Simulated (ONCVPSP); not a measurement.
# Pseudopotential generation for uranium: ONCV, PBE, non-relativistic.

The input file (ONCVPSP 4.0.1):

```
# ATOM AND REFERENCE CONFIGURATION
# atsym  z   nc   nv     iexc    psfile
  U 92.00   13    5        4      upf
#
#   n    l    f
    1    0    2.00
    2    0    2.00
    2    1    6.00
    3    0    2.00
    3    1    6.00
    3    2   10.00
    4    0    2.00
    4    1    6.00
    4    2   10.00
    4    3   14.00
    5    0    2.00
    5    1    6.00
    5    2   10.00
    5    3    3.00
    6    0    2.00
    6    1    6.00
    6    2    1.00
    7    0    1.50
#
# PSEUDOPOTENTIAL AND OPTIMIZATION
# lmax
    3
#
#   l,   rc,      ep,       ncon, nbas, qcut
    0    3.00    0.00    5    8    5.30
    1    2.75    0.00    5   10    5.60
    2    3.25    0.00    4    8    5.30
    3    1.05    0.00    5    8   12.30
#
# LOCAL POTENTIAL
# lloc, lpopt,  rc(5),   dvloc0
    4    4    0.70    3.00
#
# VANDERBILT-KLEINMAN-BYLANDER PROJECTORs
# l, nproj, debl
    0    2    2.80
    1    1    3.70
    2    2    2.10
    3    2    1.20
#
# MODEL CORE CHARGE
# icmod, fcfact, rcfact
    3    3.25    1.20
#
# LOG DERIVATIVE ANALYSIS
# epsh1, epsh2, depsh
   -3.00    5.00    0.02
#
# OUTPUT GRID
# rlmax, drl
    6.00    0.01
#
# TEST CONFIGURATIONS
# ncnf
    4
# nvcnf
#   n    l    f
    5
    5    3    3.00
    6    0    2.00
    6    1    6.00
    6    2    1.00
    7    0    2.00
#
    5
    5    3    3.00
    6    0    2.00
    6    1    6.00
    6    2    1.00
    7    0    1.00
#
    5
    5    3    3.00
    6    0    2.00
    6    1    6.00
    6    2    1.00
    7    0    0.00
#
    5
    5    3    2.00
    6    0    2.00
    6    1    6.00
    6    2    0.00
    7    0    0.00
#
```

Command:

```bash
oncvpspnr.x < U.dat > U.out
```

Resulting log (shortened: citation, most of the input echo, consistency checks and plot data are left out):

```
ONCVPSP  (Optimized Norm-Conservinng Vanderbilt PSeudopotential)
scalar-relativistic version 4.0.1

#   n    l    f        energy (Ha)
    1    0    2.00    -3.6916567E+03
    2    0    2.00    -6.4017023E+02
    2    1    6.00    -6.1933841E+02
    3    0    2.00    -1.6128111E+02
    3    1    6.00    -1.5109811E+02
    3    2   10.00    -1.3207714E+02
    4    0    2.00    -4.0675754E+01
    4    1    6.00    -3.5980176E+01
    4    2   10.00    -2.7229184E+01
    4    3   14.00    -1.5115057E+01
    5    0    2.00    -8.9327471E+00
    5    1    6.00    -7.1218161E+00
    5    2   10.00    -3.9642401E+00
    5    3    3.00    -4.5885165E-01
    6    0    2.00    -1.4183746E+00
    6    1    6.00    -9.1610877E-01
    6    2    1.00    -2.3094435E-01
    7    0    1.50    -2.0516707E-01

Reference configufation results
  iterations    27
  all-electron total energy (Ha)   -2.56683192D+04

Begin loop to  construct optimized pseudo wave functions
and semi-local pseudopoentials for all angular momenta

Calculating optimized projector #   1

 for l=   0

    Fraction of norm inside rc  0.981053
    Optimizing pswf for qcut=   5.31 a_B^-1,  ecut=  14.08 Ha
    Residual kinetic energy error=  1.06D-07 Ha

    Energy error per electron        Cutoff
         Ha          eV             Ha
         0.01000     0.27211        6.64
         0.00100     0.02721        8.79
         0.00010     0.00272       10.52
         0.00001     0.00027       11.85

Calculating optimized projector #   2

 for l=   0

    Fraction of norm inside rc  0.131852
    Optimizing pswf for qcut=   5.31 a_B^-1,  ecut=  14.08 Ha
    Residual kinetic energy error=  1.15D-07 Ha

    Energy error per electron        Cutoff
         Ha          eV             Ha
         0.01000     0.27211        5.22
         0.00100     0.02721        8.04
         0.00010     0.00272       10.12
         0.00001     0.00027       11.61

Calculating optimized projector #   1

 for l=   1

    Fraction of norm inside rc  0.904809
    Optimizing pswf for qcut=   5.61 a_B^-1,  ecut=  15.72 Ha
    Residual kinetic energy error=  6.44D-07 Ha

    Energy error per electron        Cutoff
         Ha          eV             Ha
         0.01000     0.27211        6.73
         0.00100     0.02721       10.13
         0.00010     0.00272       12.26
         0.00001     0.00027       13.79

   Wellstate for l =  2  n =  9
     eigenvalue =   1.8691
     asymptotic potential =   2.3691
     half-point radius =  5.9041

Calculating optimized projector #   1

 for l=   2

    Fraction of norm inside rc  0.691462
    Optimizing pswf for qcut=   5.30 a_B^-1,  ecut=  14.02 Ha
    Residual kinetic energy error=  2.74D-09 Ha

    Energy error per electron        Cutoff
         Ha          eV             Ha
         0.01000     0.27211        3.74
         0.00100     0.02721        5.24
         0.00010     0.00272        6.59
         0.00001     0.00027        7.85

Calculating optimized projector #   2

 for l=   2

    Fraction of norm inside rc  0.204013
    Optimizing pswf for qcut=   5.30 a_B^-1,  ecut=  14.02 Ha
    Residual kinetic energy error=  1.38D-07 Ha

    Energy error per electron        Cutoff
         Ha          eV             Ha
         0.01000     0.27211        4.84
         0.00100     0.02721        6.37
         0.00010     0.00272        9.02
         0.00001     0.00027       11.60

   Wellstate for l =  3  n =  6
     eigenvalue =   0.7411
     asymptotic potential =   1.2411
     half-point radius =  3.7850

Calculating optimized projector #   1

 for l=   3

    Fraction of norm inside rc  0.377184
    Optimizing pswf for qcut=  12.30 a_B^-1,  ecut=  75.67 Ha
    Residual kinetic energy error=  8.59D-04 Ha

    Energy error per electron        Cutoff
         Ha          eV             Ha
         0.01000     0.27211       57.49
         0.00100     0.02721       74.75
         0.00010     0.00272      193.24
         0.00001     0.00027      232.33

Calculating optimized projector #   2

 for l=   3

    Fraction of norm inside rc  0.068101
    Optimizing pswf for qcut=  12.30 a_B^-1,  ecut=  75.67 Ha
    Residual kinetic energy error=  4.74D-04 Ha

    Energy error per electron        Cutoff
         Ha          eV             Ha
         0.01000     0.27211       48.80
         0.00100     0.02721       69.24
         0.00010     0.00272       92.77
         0.00001     0.00027      241.94

Construct Vanderbilt / Kleinmman-Bylander projectors

B matrix Hermiticity error, ll=   0
   1   2    1.4214E-09

  Orthonormal projector coefficients  1.4443E+01  1.5250E+00

B matrix Hermiticity error, ll=   2
   1   2    3.3760E-08

  Orthonormal projector coefficients  8.0117E+00  4.4602E-01

B matrix Hermiticity error, ll=   3
   1   2    4.5416E-10

  Orthonormal projector coefficients  2.9864E+01  4.2731E+00

Model core correction analysis
  based on d2Exc/dn_idn_j

d2excae - all-electron derivatives

   -1.674926D-02   -1.325837D-02   -1.076261D-02   -4.742928D-03
   -1.447083D-03
   -1.325812D-02   -2.172840D-02   -1.980895D-02   -9.802306D-03
   -1.676862D-03
   -1.076237D-02   -1.980892D-02   -1.985174D-02   -1.280914D-02
   -2.532708D-03
   -4.742693D-03   -9.801983D-03   -1.280888D-02   -1.784913D-02
   -1.255548D-02
   -1.446652D-03   -1.676022D-03   -2.531005D-03   -1.255071D-02
   -2.733467D-02

d2excps - pseudofunction derivatives with no core correction

   -4.325234D-02   -2.338424D-02   -1.689582D-02   -6.360733D-03
   -2.585745D-03
   -2.338595D-02   -2.355735D-02   -2.093985D-02   -1.038484D-02
   -1.974768D-03
   -1.689696D-02   -2.093989D-02   -2.056695D-02   -1.309649D-02
   -2.733126D-03
   -6.360841D-03   -1.038454D-02   -1.309623D-02   -1.773114D-02
   -1.267068D-02
   -2.585547D-03   -1.973956D-03   -2.731422D-03   -1.266591D-02
   -2.737939D-02

rms 2nd derivative error    6.318723E-03

rmatch, rhocmatch    1.2665    4.0976

Teter function model core charge with specified parameters

d2excps - pseudofunction derivatives with core correction

   -2.955304D-02   -1.857958D-02   -1.414638D-02   -5.775767D-03
   -2.039080D-03
   -1.857971D-02   -2.165377D-02   -1.986300D-02   -1.020430D-02
   -1.743679D-03
   -1.414640D-02   -1.986298D-02   -2.000941D-02   -1.304669D-02
   -2.589590D-03
   -5.775597D-03   -1.020401D-02   -1.304644D-02   -1.776404D-02
   -1.263513D-02
   -2.038704D-03   -1.742847D-03   -2.587884D-03   -1.263035D-02
   -2.735314D-02

rms 2nd derivative error    3.142072E-03

Pseudoatom total energy  -49.810042

Diagnostic tests using Vanderbilt-Kleinman-Bylander pseudopotentials
  1 or more projectors used as specified by nproj input data

   l    rcore       rmatch      e in        delta e   norm test  slope test

   0   3.0152099   3.1067582  -1.4183746   0.0000000   1.0000000   1.0000000
   0   3.0152099   3.1067582  -0.2051671   0.0000000   1.0000000   1.0000000

   1   2.7564355   2.8401269  -0.9161088   0.0000000   1.0000000   1.0000000

   2   3.2590521   3.3580039  -0.2309444   0.0000000   1.0000000   1.0000000
   2   3.2590521   3.3580039   1.8690557   0.0000000   1.0000000   1.0000000

   3   1.0521386   1.0840838  -0.4588516   0.0000000   1.0000000   1.0000001
   3   1.0521386   1.0840838   0.7411484   0.0000000   1.0000000   1.0000000

 Testing for bound ghosts
   n   l    E NL Schr. Eq   E Basis Diag.   E Cutoff

       0                      -24.819878     29.22  WARNING - GHOST(-)
   1   0       -1.418375       -1.418317     29.22
       0                       -1.287082     29.22  WARNING - GHOST(-)
   2   0       -0.205167       -0.200794     29.22

       1                      -14.970295     52.22  WARNING - GHOST(-)
   2   1       -0.916109       -0.916104     52.22

       2                       -4.516355     32.45  WARNING - GHOST(-)
   3   2       -0.230944       -0.230777     32.45

   4   3       -0.458852       -0.433329    350.01

 Testing for highly-localized positive-energy ghosts
       l    <radius>/rc     E Basis Diag.   E Cutoff

Test configuration 0

   n   l     f        eae           eps        diff
   1   0  2.0000-3691.65672155
   2   0  2.0000 -640.17022544
   2   1  6.0000 -619.33841273
   3   0  2.0000 -161.28111428
   3   1  6.0000 -151.09811036
   3   2 10.0000 -132.07713793
   4   0  2.0000  -40.67575357
   4   1  6.0000  -35.98017643
   4   2 10.0000  -27.22918400
   4   3 14.0000  -15.11505735
   5   0  2.0000   -8.93274711
   5   1  6.0000   -7.12181615
   5   2 10.0000   -3.96424010
   5   3  3.0000   -0.45885165   -0.45885163    1.61D-08
   6   0  2.0000   -1.41837457   -1.41837457    0.00D+00
   6   1  6.0000   -0.91610877   -0.91610877    0.00D+00
   6   2  1.0000   -0.23094435   -0.23094435    0.00D+00
   7   0  1.5000   -0.20516707   -0.20516707    0.00D+00

    Total energies and differences
      AE_ref= -2.56683192D+04  AE_tst= -2.56683192D+04  dif=  0.00D+00
      PS_ref= -4.98100422D+01  PS_tst= -4.98100422D+01  dif=  6.39D-14
      PSP excitation error= -6.39D-14

Test configuration 1

   n   l     f        eae           eps        diff
   1   0  2.0000-3691.55860657
   2   0  2.0000 -640.07229229
   2   1  6.0000 -619.24046798
   3   0  2.0000 -161.18319415
   3   1  6.0000 -151.00018912
   3   2 10.0000 -131.97922344
   4   0  2.0000  -40.57783589
   4   1  6.0000  -35.88225904
   4   2 10.0000  -27.13126885
   4   3 14.0000  -15.01714347
   5   0  2.0000   -8.83491225
   5   1  6.0000   -7.02399343
   5   2 10.0000   -3.86646095
   5   3  3.0000   -0.36127381   -0.36120001    7.38D-05
   6   0  2.0000   -1.32081493   -1.32079083    2.41D-05
   6   1  6.0000   -0.81869874   -0.81870893   -1.02D-05
   6   2  1.0000   -0.13827823   -0.13830856   -3.03D-05
   7   0  2.0000   -0.12621301   -0.12620916    3.85D-06

    Total energies and differences
      AE_ref= -2.56683192D+04  AE_tst= -2.56684018D+04  dif= -8.26D-02
      PS_ref= -4.98100422D+01  PS_tst= -4.98926756D+01  dif= -8.26D-02
      PSP excitation error= -1.20D-06

Test configuration 2

   n   l     f        eae           eps        diff
   1   0  2.0000-3691.76416296
   2   0  2.0000 -640.27742268
   2   1  6.0000 -619.44562765
   3   0  2.0000 -161.38827191
   3   1  6.0000 -151.20527043
   3   2 10.0000 -132.18429294
   4   0  2.0000  -40.78289965
   4   1  6.0000  -36.08732212
   4   2 10.0000  -27.33632699
   4   3 14.0000  -15.22219732
   5   0  2.0000   -9.03975546
   5   1  6.0000   -7.22880713
   5   2 10.0000   -4.07117023
   5   3  3.0000   -0.56542371   -0.56550197   -7.83D-05
   6   0  2.0000   -1.52484275   -1.52486813   -2.54D-05
   6   1  6.0000   -1.02221091   -1.02219371    1.72D-05
   6   2  1.0000   -0.33092476   -0.33088188    4.29D-05
   7   0  1.0000   -0.28863528   -0.28864053   -5.25D-06

    Total energies and differences
      AE_ref= -2.56683192D+04  AE_tst= -2.56681959D+04  dif=  1.23D-01
      PS_ref= -4.98100422D+01  PS_tst= -4.96867626D+01  dif=  1.23D-01
      PSP excitation error= -2.17D-07

Test configuration 3

   n   l     f        eae           eps        diff
   1   0  2.0000-3692.00402343
   2   0  2.0000 -640.51660701
   2   1  6.0000 -619.68486603
   3   0  2.0000 -161.62728195
   3   1  6.0000 -151.44428969
   3   2 10.0000 -132.42331014
   4   0  2.0000  -41.02185801
   4   1  6.0000  -36.32627942
   4   2 10.0000  -27.57527772
   4   3 14.0000  -15.46113541
   5   0  2.0000   -9.27826426
   5   1  6.0000   -7.46726595
   5   2 10.0000   -4.30945834
   5   3  3.0000   -0.80240820   -0.80261386   -2.06D-04
   6   0  2.0000   -1.76119159   -1.76123978   -4.82D-05
   6   1  6.0000   -1.25687620   -1.25677921    9.70D-05
   6   2  1.0000   -0.54999151   -0.54980794    1.84D-04

    Total energies and differences
      AE_ref= -2.56683192D+04  AE_tst= -2.56678186D+04  dif=  5.01D-01
      PS_ref= -4.98100422D+01  PS_tst= -4.93094403D+01  dif=  5.01D-01
      PSP excitation error= -8.54D-06

Test configuration 4

psatom: WARNING lschvkbb convergence error n,l,iter=   1   0  54
ea(ii),et,emin,emax -2.597664E+00 -2.620289E+00 -2.620289E+00 -2.620289E+00
run_config: WARNING for fully non-local PS atom, stg. 1
 WARNING no output for configuration 5
```

oncvpspnr.x prints “scalar-relativistic version” in its banner although the run is non-relativistic.

Note: ghosts flagged at negative energy: s at -675.4 eV, s at -35.0 eV, p at -407.4 eV, d at -122.9 eV; no localised positive-energy state flagged. A true bound ghost makes a file unfit for plane-wave use.

The run took about 7.5 s on one core of a shared server CPU.
